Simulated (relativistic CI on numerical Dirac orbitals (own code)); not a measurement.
## Line list: Forbidden lines, Ds85+

These numbers are calculated, not measured: Dirac-Coulomb-Breit CI, KLI orbitals optimised for each configuration, model QED (radiative potential, 1s self-energy scaled to tabulated hydrogen-like ionisation energies), unscaled Slater integrals (own radial code, finite nucleus).

CI space (outside the closed core [Ne]): 3s2.3p6.3d7, 3s2.3p5.3d8, 3s2.3p4.3d9, 3s.3p6.3d8, 3p6.3d9, 3s.3p5.3d9, 3s2.3p6.3d6.4s, 3s2.3p6.3d6.4p, 3s2.3p6.3d6.4d, 3s2.3p4.3d8.4s, 3s2.3p5.3d7.4s, 3s2.3p6.3d6.4f, 3s2.3p4.3d8.4p, 3s2.3p6.3d5.4s2, 3s2.3p5.3d7.4p, 3s2.3p4.3d8.4d, 3s2.3p6.3d5.4s.4p, 3s.3p5.3d8.4s, 3s2.3p5.3d7.4d, 3s2.3p6.3d5.4s.4d, 3s2.3p6.3d6.5s, 3s2.3p6.3d5.4p2, 3s2.3p5.3d6.4s2, 3s2.3p5.3d7.4f, 3s2.3p6.3d6.5p, 3s.3p6.3d7.4s, 3s2.3p6.3d6.5d, 3s.3p5.3d8.4d, 3s2.3p6.3d6.5f, 3s.3p6.3d7.4p, 3p6.3d8.4s, 3s2.3p5.3d7.5s, 3p6.3d8.4p, 3p6.3d7.4s2. Levels of other configurations are missing.

```
λ vac (nm)                    Lower                         Upper  Type   A (s⁻¹)  log gf
   0.27386   3s2.3p6.3d7 4F_9/2 [1]   3s2.3p6.3d6.4s 2G_9/2 [108]    E2  4.79e+10   -3.27
   0.27396   3s2.3p6.3d7 4F_9/2 [1]  3s2.3p6.3d6.4s 2H_11/2 [106]    E2  5.79e+10   -3.11
   0.27424   3s2.3p6.3d7 4F_9/2 [1]  3s2.3p6.3d6.4s 4G_11/2 [104]    E2  4.44e+10   -3.22
   0.27430   3s2.3p6.3d7 4F_9/2 [1]  3s2.3p6.3d6.4s 4H_13/2 [103]    E2  1.02e+11   -2.79
   0.27440   3s2.3p6.3d7 4F_9/2 [1]   3s2.3p6.3d6.4s 4D_5/2 [102]    E2  7.37e+10   -3.30
   0.27446   3s2.3p6.3d7 4F_9/2 [1]   3s2.3p6.3d6.4s 4D_7/2 [101]    E2  7.97e+10   -3.14
   0.27460   3s2.3p6.3d7 2P_3/2 [2]   3s2.3p6.3d6.4s 4P_5/2 [109]    E2  5.81e+10   -3.40
   0.27487   3s2.3p6.3d7 4F_9/2 [1]    3s2.3p6.3d6.4s 6D_9/2 [98]    E2  4.55e+10   -3.29
   0.30330   3s2.3p6.3d7 2D_5/2 [3]    3s2.3p6.3d6.4s 4P_1/2 [82]    E2  1.43e+11   -3.40
   0.30332   3s2.3p6.3d7 4F_9/2 [1]    3s2.3p6.3d6.4s 4P_5/2 [80]    E2  9.61e+10   -3.10
   0.30333   3s2.3p6.3d7 4F_9/2 [5]   3s2.3p6.3d6.4s 4P_5/2 [109]    E2  8.50e+10   -3.15
   0.30389   3s2.3p6.3d7 4F_7/2 [4]   3s2.3p6.3d6.4s 4P_3/2 [105]    E2  8.57e+10   -3.32
   0.30410   3s2.3p6.3d7 4F_9/2 [1]    3s2.3p6.3d6.4s 2F_7/2 [77]    E2  1.30e+11   -2.84
   0.30420   3s2.3p6.3d7 4F_9/2 [5]   3s2.3p6.3d6.4s 2G_9/2 [108]    E2  1.16e+11   -2.79
   0.30428   3s2.3p6.3d7 4F_7/2 [4]   3s2.3p6.3d6.4s 4D_5/2 [102]    E2  1.00e+11   -3.08
   0.30435   3s2.3p6.3d7 4F_7/2 [4]   3s2.3p6.3d6.4s 4D_7/2 [101]    E2  1.08e+11   -2.92
   0.30437   3s2.3p6.3d7 2P_1/2 [9]   3s2.3p6.3d6.4s 4F_3/2 [110]    E2  9.67e+10   -3.27
   0.30457   3s2.3p6.3d7 4F_9/2 [1]    3s2.3p6.3d6.4s 4F_9/2 [75]    E2  9.56e+10   -2.88
   0.30468   3s2.3p6.3d7 4F_9/2 [5]  3s2.3p6.3d6.4s 4G_11/2 [104]    E2  5.95e+10   -3.00
   0.30484   3s2.3p6.3d7 2P_3/2 [2]    3s2.3p6.3d6.4s 2D_3/2 [81]    E2  1.50e+11   -3.08
   0.30494   3s2.3p6.3d7 4F_9/2 [5]   3s2.3p6.3d6.4s 4D_7/2 [101]    E2  4.41e+10   -3.31
   0.30525  3s2.3p6.3d7 2H_11/2 [7]  3s2.3p6.3d6.4s 2H_11/2 [106]    E2  1.74e+11   -2.54
   0.30568  3s2.3p6.3d7 2H_11/2 [7]  3s2.3p6.3d6.4s 4H_13/2 [103]    E2  5.35e+10   -2.98
   0.30574   3s2.3p6.3d7 4P_3/2 [6]   3s2.3p6.3d6.4s 4D_7/2 [101]    E2  5.81e+10   -3.19
   0.30591   3s2.3p6.3d7 2D_5/2 [3]    3s2.3p6.3d6.4s 2D_3/2 [81]    E2  1.01e+11   -3.25
   0.30596   3s2.3p6.3d7 4P_5/2 [8]   3s2.3p6.3d6.4s 4D_5/2 [102]    E2  6.99e+10   -3.23
   0.30637  3s2.3p6.3d7 2F_7/2 [10]   3s2.3p6.3d6.4s 2G_9/2 [108]    E2  4.83e+10   -3.17
   0.30649  3s2.3p6.3d7 2F_7/2 [10]  3s2.3p6.3d6.4s 2H_11/2 [106]    E2  4.80e+10   -3.09
   0.30683  3s2.3p6.3d7 2F_5/2 [11]   3s2.3p6.3d6.4s 2G_9/2 [108]    E2  4.73e+10   -3.18
   0.30698   3s2.3p6.3d7 2D_5/2 [3]    3s2.3p6.3d6.4s 2F_7/2 [77]    E2  1.23e+11   -2.86
```

Terms are leading LS components. Brackets give the number of a level in order of energy, since labels repeat. The list gives strong lines, with weight on those to low levels, among the lowest 400 of 9845 levels, so that lines to higher ones, which can be the strongest, are missing. Levels whose partners in the same complex of configurations lie outside the list can be far off, and so can their lines. Rates are taken at the computed energies, electric ones in the length gauge.

At this charge energies of transitions that change n are usually good to better than 1 %, and those within a shell (Δn = 0) to a few per cent.

LS names give the leading component of a level, which can be under half, so a name can repeat, a term be missing and a line seem to break the LS rules.

The run behind this took 10 s of wall time on one thread (processor not recorded).
